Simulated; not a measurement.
Cd III, 46 electrons, occupied as [Kr] 4d10 (the NIST ground configuration).

Method: Dirac Kohn-Sham, PBE, spin-unpolarised, spherical densities, finite nucleus; Fermi nuclear charge, rms radius 4.6087 fm; computed with a radial shooting solver on a logarithmic mesh with Libxc functionals.

Energy parts (hartree):
| part | energy |
|---|---|
| total | -5594.93839 |
| kinetic | 5866.66724 |
| electron-nucleus | -13542.75317 |
| Hartree | 2235.39665 |
| exchange-correlation | -154.24911 |

Orbitals (lengths in bohr, moments of r in powers of bohr; <r^-3> diverges for s and p1/2):
orbital  occ.  eigenvalue (hartree)     <r^2>  <r^-3>      <r>   <1/r>
1s1/2       2             -974.8536  0.001250       -  0.03040   50.64
2s1/2       2             -145.2757   0.02037       -   0.1313   11.69
2p1/2       2             -135.2935   0.01520       -   0.1112   11.67
2p3/2       4             -128.2205   0.01652    3751   0.1164   10.94
3s1/2       2             -27.64017    0.1468       -   0.3581   4.105
3p1/2       2             -23.63920    0.1420       -   0.3494   4.011
3p3/2       4             -22.37610    0.1508   681.7   0.3604   3.832
3d3/2       4             -15.29569    0.1318   105.5   0.3327   3.671
3d5/2       6             -15.03905    0.1344   99.07   0.3362   3.624
4s1/2       2              -4.58437    0.8767       -   0.8796   1.580
4p1/2       2              -3.30280     1.010       -   0.9393   1.458
4p3/2       4              -3.08913     1.078   115.2   0.9700   1.401
4d3/2       4              -1.13446     1.851   11.16    1.242   1.081
4d5/2       6              -1.10811     1.902   10.33    1.259   1.065
5s1/2       0              -0.78313     6.882       -    2.471  0.5186
5p1/2       0              -0.54849     9.832       -    2.949  0.4288
5p3/2       0              -0.53076     10.38   9.629    3.032  0.4158

The highest occupied level is 4d5/2 at -30.153 eV. The density falls to 0.001 e/bohr^3 at r = 3.24 bohr. For comparison, the ionisation energy in NIST's Atomic Spectra Database is 37.47 eV (measured). In exact Kohn-Sham theory the highest level is minus the ionisation energy, but local and semilocal functionals leave it too shallow, through self-interaction and a potential that decays too fast; potentials with the right tail come closer.

Run on one thread of a shared host, so times are rough (Intel(R) Xeon(R) Platinum 8375C CPU @ 2.90GHz): 0.12 s of CPU time, 0.12 s wall, 14 iterations on 2254 mesh points.
